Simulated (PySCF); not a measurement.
# Electronic structure of Hs¹⁰³⁺ (hassium, charge +103) at the UHF level

Configuration: [He] 2s2 2p1, 2P determinant. Computed with PySCF 2.14 in an even-tempered Gaussian basis (17 s from 110 bohr⁻², ratio 2.2; 10 p from 140 bohr⁻², ratio 2.2; 5 d from 500 bohr⁻², ratio 2.4; 5 f from 740 bohr⁻², ratio 2.4; 4 g from 1100 bohr⁻², ratio 2.4), with no relativity, point nucleus.

- Total energy: -15787.580193 hartree
- One-electron energy: -16036.2644 hartree
- Hartree (Coulomb) energy: 351.7330 hartree
- Exchange energy: -103.0487 hartree
- Kinetic energy: 15787.61817 hartree
- ⟨S²⟩: 0.7500
- ⟨L²⟩: 2.000
- Sum of ⟨r⟩: 0.1882 bohr
- Sum of ⟨r²⟩: 0.01066 bohr²
- Traceless quadrupole moment −½Σ⟨3z² − r²⟩ along its main axis: -0.00108 e·bohr²
- Density at the nucleus (Gaussians lack the cusp): 883000 bohr⁻³
- Spin density at the nucleus: -2.69 bohr⁻³

```tsv
shell	electrons	mean orbital energy (eV)	rms radius, mean of both spins (bohr)
1s α	1	-155062.5	0.0161
1s β	1	-155014.6	0.0161
2s α	1	-37693.6	0.0610
2s β	1	-37608.1	0.0610
2p α	1	-37456.1	0.0519
```

A non-relativistic calculation at this Z misses sizeable relativistic shifts. Spin-orbit coupling, absent here, splits the open shell strongly.

Spin-orbit constants ζ (cm⁻¹) from the X2C one-electron operator on these orbitals (non-relativistic here): bare nucleus, nucleus screened by l(l+1)(2l+1)/3 electrons, and screened by the Breit-Pauli mean field of the electrons.

```
shell      bare  screened nucleus  mean field
   2p  22210000          21800000    21680000
```

To first order the Landé constant is A = 21680000 cm⁻¹, so the lowest level has J = 1/2 and lies 2690 eV below the centre of the term. First order in ζ underestimates the shift of the j = l − 1/2 level at high Z.
